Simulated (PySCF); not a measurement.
Spinor energies of Am⁷⁹⁺ (americium, charge +79)

Start: [Ne] 3s2 3p4; 3p1/2 filled at m_j = -1/2, +1/2; 3p3/2 filled at m_j = +1/2, +3/2. Calculated with PySCF 2.14 in an uncontracted even-tempered set (17 s from 32 bohr⁻², ratio 2.4; 15 p from 42 bohr⁻², ratio 2.4; 4 d from 140 bohr⁻², ratio 2.6; 4 f from 210 bohr⁻², ratio 2.6): generalised Hartree-Fock with the X2C-1e Hamiltonian and a Gaussian nucleus; one run each with spin-orbit coupling (SO) switched off, then screened by Boettger's factors.

```json
{"spinor shell": "1s1/2", "electrons": "2", "ε, spin-free (eV)": "-133214.3", "ε, screened SO (eV)": "-133104.2", "weight of nominal j (screened SO)": "1.000", "rms radius, screened SO (bohr)": "0.0145"}
{"spinor shell": "2s1/2", "electrons": "2", "ε, spin-free (eV)": "-31118.6", "ε, screened SO (eV)": "-31079.6", "weight of nominal j (screened SO)": "1.000", "rms radius, screened SO (bohr)": "0.0583"}
{"spinor shell": "2p1/2", "electrons": "2", "ε, spin-free (eV)": "-26908.1", "ε, screened SO (eV)": "-30305.2", "weight of nominal j (screened SO)": "1.000", "rms radius, screened SO (bohr)": "0.0486"}
{"spinor shell": "2p3/2", "electrons": "4", "ε, spin-free (eV)": "-26908.1", "ε, screened SO (eV)": "-25715.0", "weight of nominal j (screened SO)": "1.000", "rms radius, screened SO (bohr)": "0.0582"}
{"spinor shell": "3s1/2", "electrons": "2", "ε, spin-free (eV)": "-12367.5", "ε, screened SO (eV)": "-12354.2", "weight of nominal j (screened SO)": "1.000", "rms radius, screened SO (bohr)": "0.142"}
{"spinor shell": "3p1/2", "electrons": "2", "ε, spin-free (eV)": "-11170.2", "ε, screened SO (eV)": "-12063.6", "weight of nominal j (screened SO)": "1.000", "rms radius, screened SO (bohr)": "0.133"}
{"spinor shell": "3p3/2", "electrons": "2", "ε, spin-free (eV)": "-11170.2", "ε, screened SO (eV)": "-10841.2", "weight of nominal j (screened SO)": "1.000", "rms radius, screened SO (bohr)": "0.149"}
```

| quantity | spin-free | screened SO |
| --- | --- | --- |
| E (hartree) | -22142.91689 | -22267.64935 |
| M_J | 2 | 2 |
| ⟨J²⟩ | 6.000 | 6.000 |
| ⟨L²⟩ | 2.000 | 3.422 |
| ⟨S²⟩ | 2.000 | 1.465 |

Each row is a mean over spinors that exchange with the open shell spreads.

Breit and QED terms are absent; they matter most for the inner s and p1/2 levels.

Densities and radii are taken from the X2C orbitals without a picture-change correction, which distorts them close to the nucleus.

Without spin-orbit coupling the j labels of p, d and f shells carry no meaning; the spin-free column gives the mean over the occupied spinors of each nl shell.

Of two timed runs behind this, the shorter took 3 s of wall time and the longer 5.4 s, on one thread of Intel Xeon 6975P-C. The hosts were shared, so the times are rough. Work shared with other runs, such as the integrals, isn't counted.
